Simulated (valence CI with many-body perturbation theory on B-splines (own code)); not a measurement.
## Level structure of At LXXIX

Method: configuration interaction combined with many-body perturbation theory (CI+MBPT): five valence electrons over a frozen Dirac-Fock core [He], a basis of 9 s, 9 p, 8 d, 6 f, 3 g, 1 h functions for each j, with the one-electron correlation potential Σ1, the two-electron term Σ2, the three-electron term Σ3, Breit, model QED; selected CI, second order for the rest, scaled by the run's own slope (own B-spline code, finite nucleus).

No measured spectrum was set against this ion. As an estimate, large intervals hold to a few tenths of a per cent, small ones and those within an open d or f shell to about a per cent. Among the levels kept, up to 2600 cm⁻¹ of a level comes from second order outside the variational space, and about a tenth of that is noise between levels of different J, which matters for small intervals.

Levels 1 to 45 of 49, with energies above the lowest level, (2s^2 2p1/2^2 2p3/2) J=3/2. "Leading %" is the weight of the configuration and term that name the level; weights of strongly mixed levels are sums over their largest components and can fall short, so below about 35 % the name and the second component can differ from the true leading terms, or belong to a minority configuration. In the jj column 3d3/2^4 stands for four electrons in 3d with j = 3/2. Lifetimes count E1, E2, E3, M1 and M2 decay at the calculated energies, and are blank where another channel may lead or the interval is too uncertain; long ones can be off by a factor of two.

```tsv
No.	Configuration	Term	J	E (eV)	Leading %	g	Leading jj	Lifetime
1	2s2 2p3	2P°	3/2	0	49	1.294	2s^2 2p1/2^2 2p3/2 (100 %)	
2	2s2 2p3	4S°	3/2	2678	56	1.423	2s^2 2p1/2 2p3/2^2 (100 %)	5.81 ps
3	2s2 2p3	2D°	5/2	2700	100	1.148	2s^2 2p1/2 2p3/2^2 (100 %)	33.0 ps
4	2s2 2p3	2P°	1/2	2767	100	0.596	2s^2 2p1/2 2p3/2^2 (100 %)	10.8 ps
5	2s 2p4	4P	5/2	3113	69	1.424	2s 2p1/2^2 2p3/2^2 (100 %)	83.0 fs
6	2s 2p4	2S	1/2	3243	66	1.960	2s 2p1/2^2 2p3/2^2 (100 %)	23.9 fs
7	2s 2p4	2P	3/2	3244	53	1.157	2s 2p1/2^2 2p3/2^2 (100 %)	12.5 fs
8	2s2 2p3	2P°	3/2	5453	51	1.278	2s^2 2p3/2^3 (99 %)	1.81 ps
9	2s 2p4	4P	3/2	5826	86	1.580	2s 2p1/2 2p3/2^3 (100 %)	25.6 fs
10	2s 2p4	2D	5/2	5870	69	1.270	2s 2p1/2 2p3/2^3 (100 %)	25.7 fs
11	2s 2p4	2P	1/2	5955	65	1.322	2s 2p1/2 2p3/2^3 (100 %)	10.4 fs
12	2s 2p4	2D	3/2	5961	56	0.985	2s 2p1/2 2p3/2^3 (100 %)	10.5 fs
13	2p5	2P°	3/2	6441	99	1.286	2p1/2^2 2p3/2^3 (99 %)	8.57 fs
14	2s 2p4	4P	1/2	8658	41	1.889	2s 2p3/2^4 (100 %)	12.3 fs
15	2p5	2P°	1/2	9157	100	0.596	2p1/2 2p3/2^4 (100 %)	6.37 fs
16	2s2 2p2 3s	4P	1/2	11598	45	1.979	2s^2 2p1/2^2 3s (100 %)	2.15 fs
17	2s2 2p2 3p	2P°	1/2	11730	47	0.637	2s^2 2p1/2^2 3p1/2 (100 %)	148 fs
18	2s2 2p2 3p	2P°	3/2	12537	36	1.314	2s^2 2p1/2^2 3p3/2 (100 %)	102 fs
19	2s2 2p2 3d	2D	3/2	12643	43	0.777	2s^2 2p1/2^2 3d3/2 (100 %)	2.17 fs
20	2s2 2p2 3d	2D	5/2	12850	37	1.182	2s^2 2p1/2^2 3d5/2 (100 %)	382 as
21	2s2 2p2 3s	4P	3/2	14300	88	1.642	2s^2 2p1/2 2p3/2 3s (100 %)	3.47 fs
22	2s2 2p2 3s	2P	1/2	14312	67	1.283	2s^2 2p1/2 2p3/2 3s (100 %)	1.57 fs
23	2s2 2p2 3s	2D	5/2	14319	66	1.289	2s^2 2p1/2 2p3/2 3s (100 %)	3.09 fs
24	2s2 2p2 3s	2D	3/2	14327	64	0.934	2s^2 2p1/2 2p3/2 3s (100 %)	1.66 fs
25	2s2 2p2 3p	4P°	1/2	14430	49	1.723	2s^2 2p1/2 2p3/2 3p1/2 (100 %)	237 fs
26	2s2 2p2 3p	4D°	3/2	14436	54	1.111	2s^2 2p1/2 2p3/2 3p1/2 (100 %)	198 fs
27	2s2 2p2 3p	2F°	5/2	14448	50	1.024	2s^2 2p1/2 2p3/2 3p1/2 (100 %)	157 fs
28	2s2 2p2 3p	2P°	3/2	14504	43	1.287	2s^2 2p1/2 2p3/2 3p1/2 (99 %)	107 fs
29	2s 2p3 3s	4P°	5/2	14687	49	1.567	2s 2p1/2^2 2p3/2 3s (100 %)	4.24 fs
30	2s 2p3 3s	2P°	3/2	14722	36	1.399	2s 2p1/2^2 2p3/2 3s (99 %)	1.82 fs
31	2s 2p3 3s	2P°	1/2	14804	43	0.821	2s 2p1/2^2 2p3/2 3s (100 %)	1.65 fs
32	2s 2p3 3s	2P°	3/2	14816	39	1.362	2s 2p1/2^2 2p3/2 3s (100 %)	3.49 fs
33	2s 2p3 3p	2D	5/2	14830	27	1.303	2s 2p1/2^2 2p3/2 3p1/2 (100 %)	1.06 fs
34	2s 2p3 3p	4P	3/2	14831	30	1.631	2s 2p1/2^2 2p3/2 3p1/2 (100 %)	2.72 fs
35	2s 2p3 3p	2P	1/2	14936	36	1.258	2s 2p1/2^2 2p3/2 3p1/2 (100 %)	1.00 fs
36	2s 2p3 3p	2D	3/2	14937	36	0.953	2s 2p1/2^2 2p3/2 3p1/2 (100 %)	1.52 fs
37	2s2 2p2 3p	4D°	5/2	15225	52	1.398	2s^2 2p1/2 2p3/2 3p3/2 (100 %)	95.5 fs
38	2s2 2p2 3p	2P°	1/2	15230	37	1.546	2s^2 2p1/2 2p3/2 3p3/2 (100 %)	80.7 fs
39	2s2 2p2 3p	2D°	3/2	15235	53	1.099	2s^2 2p1/2 2p3/2 3p3/2 (100 %)	82.2 fs
40	2s2 2p2 3p	2F°	7/2	15241	66	1.202	2s^2 2p1/2 2p3/2 3p3/2 (100 %)	84.1 fs
41	2s2 2p2 3p	4S°	3/2	15267	34	1.410	2s^2 2p1/2 2p3/2 3p3/2 (100 %)	108 fs
42	2s2 2p2 3p	2D°	5/2	15276	67	1.161	2s^2 2p1/2 2p3/2 3p3/2 (100 %)	86.2 fs
43	2s2 2p2 3p	2P°	1/2	15305	87	0.603	2s^2 2p1/2 2p3/2 3p3/2 (100 %)	59.5 fs
44	2s2 2p2 3d	4F	3/2	15348	43	0.915	2s^2 2p1/2 2p3/2 3d3/2 (100 %)	1.05 fs
45	2s2 2p2 3d	4F	5/2	15349	52	0.943	2s^2 2p1/2 2p3/2 3d3/2 (100 %)	2.94 fs
```

The ionisation energy to 2s2 2p2 3P_0 of the next ion comes out as 22425 eV (NIST: 22420 ± 120 eV (theoretical)). All 49 levels together are meant to be complete up to 15396 eV.

The calculation behind this took 29 s (wall time) on one thread of Arm Neoverse V1. The host was shared with other jobs.
